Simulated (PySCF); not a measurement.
Isomers of C5H9F3N2, from PBE0-D3(BJ)/def2-SVP geometry optimisation, gas phase in PySCF 2.14.0. One conformer each, no zero-point energy, no frequencies.

**Question.** Which isomer lies lower at this level?
A. `[CH3:1][CH2:2][CH2:3][NH:4]/[N:5]=[CH:6]/[C:7]([F:8])([F:9])[F:10]` with C1–C2–C3–N4 179°, C2–C3–N4–N5 -79°, C3–N4–N5–C6 167°: A = 3238, B = 473.0, C = 455.2 MHz, dipole 4.46 D
B. `[CH3:1][CH:2]([CH3:3])/[C:4](=[N:5]\[NH2:6])[C:7]([F:8])([F:9])[F:10]` with C1–C2–C4–N5 154°, C4–N5–N6–H -21° and -162°: A = 1565, B = 1221, C = 883.3 MHz, dipole 4.12 D

**Answer.** B. That is `CC(C)/C(=N\N)C(F)(F)F`, 6.0 kcal/mol below the other.

| SMILES | mapped SMILES | E (Eh) | relative (kcal/mol) | relative (kJ/mol) | dipole (D) |
| --- | --- | --- | --- | --- | --- |
| CC(C)/C(=N\N)C(F)(F)F | [CH3:1][CH:2]([CH3:3])/[C:4](=[N:5]\[NH2:6])[C:7]([F:8])([F:9])[F:10] | -603.88722 | 0.0 | 0.0 | 4.12 |
| CCCN/N=C/C(F)(F)F | [CH3:1][CH2:2][CH2:3][NH:4]/[N:5]=[CH:6]/[C:7]([F:8])([F:9])[F:10] | -603.87771 | 6.0 | 25.0 | 4.46 |

Of two timed runs behind this (PBE0-D3(BJ)/def2-SVP geometry optimisation; inputs of 19 atoms), the shorter took 1.8 min of wall time and the longer 3.3 min, on one thread of AMD EPYC 9R45. The hosts were shared, so the times are rough.
